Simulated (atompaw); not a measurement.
## LDA (PW92) PAW (atompaw) dataset for No (Z = 102), scalar-relativistic all-electron reference.

| Quantity | Value |
| --- | --- |
| Element | No |
| Generator | atompaw 4.2.0.5 |
| Type | PAW |
| Functional | LDA (PW92) |
| Relativity | scalar-relativistic |
| Frozen core | [Xe] 4f14 5d10 |
| Valence charge | 24 |
| Reference configuration | 5f14 6s2 6p6 6d0 7s1.75 7p0 (charge +0.25) |
| Partial waves | 6s (bound): rc 2.25 bohr; 7s (bound): rc 2.15 bohr; 6p (bound): rc 2.50 bohr; 7p (bound, empty): rc 2.40 bohr; 6d (bound, empty): rc 3.00 bohr; 6d channel at 1.2 Ry: rc 3.00 bohr; 5f (bound): rc 1.15 bohr; 5f channel at -0.25 Ry: rc 1.15 bohr |
| Local potential | bessel scheme, radius 2.60 bohr |
| Core correction | smooth core density matched at 1.60 bohr |
| Augmentation charge | besselshape compensation charge, radius 2.25 bohr; PAW radius 3.00 bohr; waves and projectors: custom polynom2 7 10 vanderbiltortho |

What the tests gave:

| Quantity | Value |
| --- | --- |
| Lowest eigenvalue of the overlap operator | 0.86 (d channel) |
| Overlap eigenvalues printed by atompaw (projector basis) | 1.43, 1.55, 1.98, 5.87, 8.82, 234, 573, 1.57e+04 |
| Share of each valence orbital outside the PAW sphere | 6s 0 %, 7s 65 %, 6p 2 %, 7p 94 %, 6d 57 %, 5f 1 % |

A Bessel basis up to 400 Ry misses an occupied level by 0.35 Ry, so cutoffs and ghosts were not judged.

Generation and tests took about 21 s on one core of a shared server CPU.
